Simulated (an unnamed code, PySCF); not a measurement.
Input for PySCF:
```python
from pyscf import gto, scf, cc

mol = gto.M(
    atom='''
C     1.659766   -0.942007   -0.153163
C     0.794344    0.148465    0.134096
O     1.208022    1.205127    0.615242
N    -0.553754   -0.021859   -0.120372
C    -1.467719    1.005559    0.303373
C    -1.128540   -1.214969   -0.685988
H     1.318258   -1.926775   -0.404612
H     2.710339   -0.791437    0.012727
H    -2.066994    1.356350   -0.540332
H    -2.137777    0.632402    1.083308
H    -0.878152    1.831237    0.698931
H    -0.571829   -1.539551   -1.565524
H    -1.158618   -2.035365    0.039508
H    -2.150228   -0.997155   -0.993250
''',
    basis='sto-3g',
    charge=0,
    spin=1,
    verbose=4,
)

mf = scf.UHF(mol)
mf.kernel()

mycc = cc.CCSD(mf, frozen=6)
mycc.kernel()
et = mycc.ccsd_t()
print('E(CCSD(T)) = %.10f' % (mycc.e_tot + et))
```

Convert this to an input for the unnamed code.

Several could match; the one computed here: 
Unnamed-code input:
```yaml
crystal:
  periodic: [false, false, false]
  atoms:
    - {symbol: C, position_ang: [1.65976568, -0.94200713, -0.15316346]}
    - {symbol: C, position_ang: [0.79434405, 0.14846511, 0.13409617]}
    - {symbol: O, position_ang: [1.20802231, 1.20512703, 0.61524242]}
    - {symbol: N, position_ang: [-0.55375410, -0.02185898, -0.12037189]}
    - {symbol: C, position_ang: [-1.46771921, 1.00555948, 0.30337301]}
    - {symbol: C, position_ang: [-1.12854011, -1.21496915, -0.68598781]}
    - {symbol: H, position_ang: [1.31825804, -1.92677478, -0.40461224]}
    - {symbol: H, position_ang: [2.71033890, -0.79143733, 0.01272719]}
    - {symbol: H, position_ang: [-2.06699405, 1.35635046, -0.54033177]}
    - {symbol: H, position_ang: [-2.13777724, 0.63240220, 1.08330828]}
    - {symbol: H, position_ang: [-0.87815217, 1.83123658, 0.69893060]}
    - {symbol: H, position_ang: [-0.57182946, -1.53955070, -1.56552403]}
    - {symbol: H, position_ang: [-1.15861846, -2.03536458, 0.03950843]}
    - {symbol: H, position_ang: [-2.15022780, -0.99715512, -0.99325006]}
basis:
  gaussian:
    orbitals: STO-3G
magnetization: {spin_polarized: true, initial_magnetization: 1}
correlation: {method: ccsd_t, electrons: outside_noble_gas}
accuracy: high
```

Both were run: PySCF gave -282.166509 Eh and the unnamed code -282.166509 Eh, 0.000 mEh apart.
